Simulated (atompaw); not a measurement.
## Scattering properties, PAW (atompaw) potential for antimony (Sb)

* Element: Sb (Z = 51)
* Generator: atompaw 4.2.0.5
* Type: PAW
* Functional: PBE
* Relativity: scalar-relativistic
* Frozen core: [Kr] 4d10
* Valence charge: 5
* Reference configuration: 5s2 5p1 (charge +2)
* Partial waves: 5s (bound): rc 2.45 bohr; 5s channel at 2.35 Ry: rc 2.45 bohr; 5p (bound): rc 2.45 bohr; 5p channel at -0.8 Ry: rc 2.45 bohr; 5d channel at 0.4 Ry: rc 2.15 bohr
* Local potential: troulliermartins scheme with l = 3 at 0 Ry, radius 1.95 bohr
* Core correction: smooth core density matched at 1.70 bohr
* Augmentation charge: besselshape compensation charge, radius 1.85 bohr; PAW radius 2.45 bohr; waves and projectors: custom rrkj gramschmidtortho

The phase is arctan(r·u′/u) with u = r·R(r), unwrapped; energies in Ry, scanned from -4 to 5 Ry. A pole is an energy at which the radial function vanishes at the test radius. The pseudo phase is shifted by a multiple of π to meet the all-electron one at the reference energy, and phase errors are pseudo minus all-electron; the curves can meet again beyond the range given. Levels narrower than the energy grid can be missing from the lists of poles.

For each channel, where are the poles, and over which energies does the pseudopotential scatter like the atom?

```
channel  radius (bohr)  reference energy (Ry)  poles, all-electron  poles, pseudo  unbroken range about the reference energy with phases within 0.05 rad  phase error 1 Ry above the reference energy (rad)
      s           2.45                  -2.16                -0.72          -0.72                                                        the whole range                                             +0.000
      p           2.45                  -1.48                 0.68           0.68                                                              below 4.3                                             +0.000
      d           2.45                   0.40          -3.74, 3.16     0.54, 3.60                                                             0.1 to 0.5                                             -3.102
```

Note: ghost states, extra bound levels that the all-electron valence spectrum of the same l lacks: s at -730.1 eV, p at -63.8 eV. A true bound ghost makes a file unfit for plane-wave use.

Phases in the p channel:

```json
{"E (Ry)": "-4.00", "all-electron": "1.266", "pseudo": "1.269"}
{"E (Ry)": "-3.76", "all-electron": "1.244", "pseudo": "1.246"}
{"E (Ry)": "-3.52", "all-electron": "1.217", "pseudo": "1.218"}
{"E (Ry)": "-3.28", "all-electron": "1.183", "pseudo": "1.183"}
{"E (Ry)": "-3.04", "all-electron": "1.138", "pseudo": "1.139"}
{"E (Ry)": "-2.80", "all-electron": "1.077", "pseudo": "1.078"}
{"E (Ry)": "-2.56", "all-electron": "0.991", "pseudo": "0.991"}
{"E (Ry)": "-2.32", "all-electron": "0.859", "pseudo": "0.860"}
{"E (Ry)": "-2.08", "all-electron": "0.643", "pseudo": "0.643"}
{"E (Ry)": "-1.84", "all-electron": "0.276", "pseudo": "0.276"}
{"E (Ry)": "-1.60", "all-electron": "-0.249", "pseudo": "-0.249"}
{"E (Ry)": "-1.36", "all-electron": "-0.726", "pseudo": "-0.726"}
{"E (Ry)": "-1.12", "all-electron": "-1.028", "pseudo": "-1.028"}
{"E (Ry)": "-0.88", "all-electron": "-1.206", "pseudo": "-1.206"}
{"E (Ry)": "-0.64", "all-electron": "-1.319", "pseudo": "-1.319"}
{"E (Ry)": "-0.40", "all-electron": "-1.395", "pseudo": "-1.395"}
{"E (Ry)": "-0.16", "all-electron": "-1.451", "pseudo": "-1.451"}
{"E (Ry)": "0.08", "all-electron": "-1.494", "pseudo": "-1.494"}
{"E (Ry)": "0.32", "all-electron": "-1.529", "pseudo": "-1.529"}
{"E (Ry)": "0.56", "all-electron": "-1.558", "pseudo": "-1.558"}
{"E (Ry)": "0.80", "all-electron": "-1.583", "pseudo": "-1.583"}
{"E (Ry)": "1.04", "all-electron": "-1.606", "pseudo": "-1.605"}
{"E (Ry)": "1.28", "all-electron": "-1.627", "pseudo": "-1.627"}
{"E (Ry)": "1.52", "all-electron": "-1.647", "pseudo": "-1.647"}
{"E (Ry)": "1.76", "all-electron": "-1.667", "pseudo": "-1.666"}
{"E (Ry)": "2.00", "all-electron": "-1.687", "pseudo": "-1.686"}
{"E (Ry)": "2.24", "all-electron": "-1.707", "pseudo": "-1.707"}
{"E (Ry)": "2.48", "all-electron": "-1.730", "pseudo": "-1.730"}
{"E (Ry)": "2.72", "all-electron": "-1.754", "pseudo": "-1.755"}
{"E (Ry)": "2.96", "all-electron": "-1.782", "pseudo": "-1.784"}
{"E (Ry)": "3.20", "all-electron": "-1.815", "pseudo": "-1.818"}
{"E (Ry)": "3.44", "all-electron": "-1.855", "pseudo": "-1.860"}
{"E (Ry)": "3.68", "all-electron": "-1.905", "pseudo": "-1.914"}
{"E (Ry)": "3.92", "all-electron": "-1.971", "pseudo": "-1.988"}
{"E (Ry)": "4.16", "all-electron": "-2.064", "pseudo": "-2.096"}
{"E (Ry)": "4.40", "all-electron": "-2.201", "pseudo": "-2.265"}
{"E (Ry)": "4.64", "all-electron": "-2.419", "pseudo": "-2.548"}
{"E (Ry)": "4.88", "all-electron": "-2.768", "pseudo": "-3.007"}
```

Time and hardware: the atompaw run behind this needed 2.1 s on one thread (processor not recorded).
